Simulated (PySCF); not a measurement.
These 3 structures share the formula C7H18Sn. Method used: PBE0-D3(BJ)/def2-SVP geometry optimisation, gas phase, def2 core potentials past Kr (PySCF). Energies are electronic, without zero-point or thermal terms, for one conformer each. No frequencies were run at this level. Point groups hold within 0.08 Å.

Question: Rank from lowest to highest electronic energy at this level (kcal/mol).
A. Sn(tBu)Me3 (`[CH3][Sn]([C](C)(C)C)([CH3])[CH3]`)
B. `CCC[CH2][Sn]([CH3])([CH3])[CH3]` (SnMe3(nBu))
C. SnMeEt3, `C[CH2][Sn]([CH3])([CH2]C)[CH2]C`

Answer: A (0.0), B (0.5), C (5.5).

Neighbours under 2.5 kcal/mol apart (C[C](C)(C)[Sn]([CH3])([CH3])[CH3] and CCC[CH2][Sn]([CH3])([CH3])[CH3]) can change places with a better method, another conformer or zero-point energy.

```
                           SMILES      E (Eh)  E rel (kcal/mol)  dipole (D)  point group       A, B, C (MHz)
C[C](C)(C)[Sn]([CH3])([CH3])[CH3]  -491.35329               0.0        0.09     near C3v  1590, 970.2, 968.7
  CCC[CH2][Sn]([CH3])([CH3])[CH3]  -491.35243               0.5        0.06           C1  2090, 575.9, 563.3
  C[CH2][Sn]([CH3])([CH2]C)[CH2]C  -491.34449               5.5        0.17      near C3   1176, 1161, 779.7
```

How do the relative energies change in single points at PBE0/pcSseg-1 (def2-TZVP on Sn) (no added dispersion term) on the same geometries?

```csv
SMILES,PBE0-D3(BJ)/def2-SVP (kcal/mol),PBE0/pcSseg-1 (def2-TZVP on Sn) (kcal/mol),shift
C[C](C)(C)[Sn]([CH3])([CH3])[CH3],0.0,0.8,+0.8
CCC[CH2][Sn]([CH3])([CH3])[CH3],0.5,0.0,-0.5
C[CH2][Sn]([CH3])([CH2]C)[CH2]C,5.5,6.1,+0.6
```

Each column counts from its own lowest isomer. CCC[CH2][Sn]([CH3])([CH3])[CH3] becomes the lowest; the largest shift is 0.8 kcal/mol.

As an exercise, what shares would exp(−E/RT) give at 298.15 K from these electronic energies alone (no entropy, no degeneracies)?

RT = 0.592 kcal/mol: C[C](C)(C)[Sn]([CH3])([CH3])[CH3] 71.3 %, CCC[CH2][Sn]([CH3])([CH3])[CH3] 28.7 %, C[CH2][Sn]([CH3])([CH2]C)[CH2]C under 0.1 %.

Wall times with 26 atoms in the input: PBE0/pcSseg-1 Sn:def2-TZVP NMR shielding (3 runs), 2.5 to 4.2 min each; PBE0-D3(BJ)/def2-SVP geometry optimisation (3 runs), 8.6 to 18 min each. They ran on one thread of AMD EPYC or Intel Xeon at 2.5 GHz. This isn't a like-for-like benchmark. The hosts were shared with other jobs, which can slow a run.
